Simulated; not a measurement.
Reaction (cleavage of the Si–Al bond): `[CH3][Al]([OH])[SiH2]F` + `NC[SiH3]` → `F[SiH2]NC[SiH3]` + `[CH3][AlH][OH]`

Computed with an electronic-structure code on PBE0-D4/def2-TZVP structures; ΔE is electronic, products minus reactants. CBS: MP2 limit from def2 TZ/QZ plus the TZ coupled-cluster correction, frozen cores. DFT in def2-TZVPP. B3LYP here is the variant with VWN-RPA as its local correlation; programs differ in this. One conformer a species, not always the lowest.

```tsv
level	ΔE (kJ/mol)	difference from CCSD(T)/CBS
PBE-D4	-58.7	17.8
r2SCAN-D4	-72.6	3.9
B3LYP	-68.3	8.2
MP2/def2-TZVPP	-85.6	-9.1
SCS-MP2/def2-TZVPP	-83.7	-7.2
CCSD(T)/def2-TZVPP	-76.2	0.3
HF/def2-QZVPP	-81.3	-4.8
MP2/def2-QZVPP	-86.2	-9.7
SCS-MP2/def2-QZVPP	-84.1	-7.6
CCSD/CBS(def2)	-76.8	-0.3
CCSD(T)/CBS	-76.5	0
```

Largest T1 diagnostic among the species: 0.012.

From PBE to PBE0 (25 % exact exchange), in def2-TZVPP and without D4, ΔE moves by −6.7 kJ/mol. The D4 term adds −7.3 kJ/mol with B3LYP and −3.8 kJ/mol with PBE0; it sums over pairs of atoms, weighted by their polarisabilities, and B3LYP, whose exchange is more repulsive, gets the larger term.

CCSD(T)/CBS has its own doubt, a few kJ/mol and more with outer-core shells, so smaller differences from it don't rank the levels.

Wall times of runs on species here (8 to 13 atoms): PBE-D4/def2-TZVPP single point (4 runs), 1.6 to 3.1 s each; PBE0-D4/def2-TZVP vibrational analysis (3 runs), 74 to 98 s each. They ran on 2 to 4 threads of various Arm Neoverse and Intel Xeon processors (where recorded). Some hosts were shared with other jobs. The program was a development build.
